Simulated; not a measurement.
Complexes of Re with 0 d electrons: PBE-D4/def2-TZVPD single points on relaxed structures, gas phase. Core potentials for Re, no spin–orbit coupling. Binding counts from free atoms in the multiplicity of their measured ground term, without zero-point energy. Names give formal oxidation states. A dash marks a value that wasn't run or was left out as unsound. The structures are stationary points that may keep the symmetry of their start. Remarks come from the PBE and PBE0 runs and from stability tests at other levels; not every state was tested. A HOMO above zero means that the electron is unbound at that level and held by the basis, or that self-interaction error raises the level; the energy of removing that electron tells which. HOMO above LUMO (over both spins in singlets and doublets, within one spin in higher multiplets; at PBE or PBE0), or a gap under 0.15 eV within one spin, warns that the state may not be the lowest or that an electron is smeared out.

Estimate the order by LUMO (eV), lowest first.
A. ReO3Cl (ReClO3) (singlet)
B. ReO3(CH3) (CH3O3Re) (singlet)
C. ReO3Br (ReBrO3) (singlet)

A (-4.32), C (-4.09), B (-3.69).

In full:

```
            species  atoms    state             geometry  HOMO (eV)  LUMO (eV)  gap (eV)  vertical EA (eV)  binding per atom (eV)  point group (within 0.1 Å)                                                                                  remarks
ReO3(CH3) (CH3O3Re)      8  singlet     PBE0-D4/def2-SVP      -8.08      -3.69      4.38              0.54                   4.73                         C3v  HOMO above zero (-1 doublet), gap within one spin near zero at PBE or PBE0 (-1 doublet)
    ReO3Cl (ReClO3)      5  singlet      PBE-D4/def2-SVP      -8.47      -4.32      4.14              1.20                   5.04                         C3v  HOMO above zero (-1 doublet), gap within one spin near zero at PBE or PBE0 (-1 doublet)
    [ReO4]- (ReO4⁻)      5  singlet    PBE0-D4/def2-SVPD      -2.26          –         –                 –                      –                          Td                                                                                        –
    ReO3Br (ReBrO3)      5  singlet     PBE0-D4/def2-SVP      -8.45      -4.09      4.36              1.05                   4.93                         C3v  HOMO above zero (-1 doublet), gap within one spin near zero at PBE or PBE0 (-1 doublet)
    [ReS4]- (ReS4⁻)      5  singlet    PBE0-D4/def2-SVPD      -1.67          –         –                 –                      –                          Td                                                                                        –
  [ReH9]2- (ReH9²⁻)     10  singlet  B3LYP-D4/def2-TZVPD       3.46          –         –                 –                      –                         D3h                                                           HOMO above zero at PBE or PBE0
ReO3(NH2) (ReNO3H2)      7  singlet   r2SCAN-D4/def2-SVP      -7.56      -3.74      3.82              0.61                   4.74                           –                                                             HOMO above zero (-1 doublet)
```

The gap (eV) runs from 3.82 (ReO3(NH2)) to 4.38 (ReO3(CH3)). The vertical EA (eV) runs from 0.54 (ReO3(CH3)) to 1.20 (ReO3Cl).

Timing: 29 of the runs behind this (inputs of 5 to 10 atoms) took 0.75 to 22 s of wall time each (median 3.6 s), on 4 threads of various AMD EPYC, Arm Neoverse and Intel Xeon processors. For example: PBE0-D4/def2-TZVPD single point (3 runs, 5 to 10 atoms), 1.4 to 6.5 s each; PBE0-D4/def2-TZVP single point (4 runs, 5 to 8 atoms), 1.7 to 3.3 s each; PBE-D4/def2-TZVPD single point (15 runs, 5 to 10 atoms), 0.75 to 22 s each; PBE0-D4/def2-SVPD relaxation (2 runs, 5 atoms), 1.6 to 8 s each; PBE0-D4/def2-SVP relaxation (2 runs, 5 to 8 atoms), 12 to 14 s each; r2SCAN-D4/def2-SVP relaxation (7 atoms), 15 s. Launch command: `dft run in.yaml --threads 4 --pin off --events-out ev --progress --plain --max-ram 3916MiB`. Each time covers all that its run computed. The hosts were shared, and the program was a development build.
